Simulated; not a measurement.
`S[CH2][ZnH]` + CH₃OH → `COCS` + `[ZnH2]`  (substitution at a C–Zn bond)

Computed with an electronic-structure code on PBE0-D4/def2-TZVP structures; ΔE is electronic, products minus reactants. CCSD(T)/CBS is the MP2 limit (def2-TZVPP, def2-QZVPP) plus CCSD(T) − MP2 in def2-TZVPP, frozen cores. This one scheme is used for every species. Functionals use def2-TZVPP. B3LYP here is the variant with VWN-RPA as its local correlation; programs differ in this. Scalar relativity is left out up to krypton. Each species was taken in one conformer, which may not be the lowest.

`S[CH2][ZnH]`:

```xyz
7

S    -1.663   -0.099    0.521
C     0.139    0.063    0.731
Zn    0.933    0.336   -1.028
H    -1.678   -1.055   -0.421
H     0.531   -0.764    1.324
H     0.262    0.973    1.325
H     1.475    0.547   -2.453
```

CH₃OH:

Cartesian coordinates in Å:
```
C -0.022 0.355 -0.022
O -0.490 -0.973 0.038
H -0.899 0.999 -0.101
H 0.613 0.535 -0.898
H 0.533 0.644 0.879
H 0.266 -1.560 0.106
```

`COCS`:

```xyz
10

C     1.219   -0.686   -0.036
O     0.633    0.541    0.325
C    -0.594    0.777   -0.276
S    -1.966   -0.284    0.285
H     1.387   -0.737   -1.121
H     0.591   -1.530    0.265
H     2.178   -0.745    0.477
H    -0.850    1.817   -0.081
H    -0.554    0.616   -1.362
H    -2.044    0.231    1.522
```

`[ZnH2]`:

Cartesian coordinates in Å:
```
Zn 0.000 0.000 0.000
H -0.691 0.213 -1.365
H 0.691 -0.213 1.365
```

```tsv
level	ΔE (kcal/mol)
PBE-D4	9.3
B3LYP	9.5
HF/def2-TZVPP	7.7
MP2/CBS(def2)	13.8
```

(1) What does CCSD(T)/CBS give? (Best estimate.)

Largest T1 diagnostic among the species: 0.016.

Results:

(1) The calculation gave: +11.9 kcal/mol. The listed levels differ from it by -2.6, -2.4, -4.2, 1.9 kcal/mol.

In def2-TZVPP, CCSD(T) changes the Hartree–Fock value by +2.5 kcal/mol (the triples alone add −0.1 kcal/mol) and MP2 by +4.4 kcal/mol. The D4 term adds −0.8 kcal/mol with B3LYP and −0.5 kcal/mol with PBE0; it sums over pairs of atoms, weighted by their polarisabilities, and B3LYP, whose exchange is more repulsive, gets the larger term.

Wall times of runs on species here (3 to 10 atoms): PBE-D4/def2-TZVPP single point (4 runs), 0.85 to 3.1 s each on 2 threads; CCSD(T)/def2-TZVPP single point (2 runs), 6.5 to 7 s each on 2 threads, plus one NVIDIA H100 GPU for one of the runs; PBE0-D4/def2-TZVP relaxation (4 runs), 3.4 to 30 s each on 2 threads; CCSD(T)/def2-QZVPP single point (2 runs), 29 to 87 s each on 2 threads, plus one NVIDIA H100 GPU for one of the runs. They ran on AMD EPYC 7R13 or Arm Neoverse V1 (where recorded). Some hosts and some GPUs were shared with other jobs. The program was a development build.
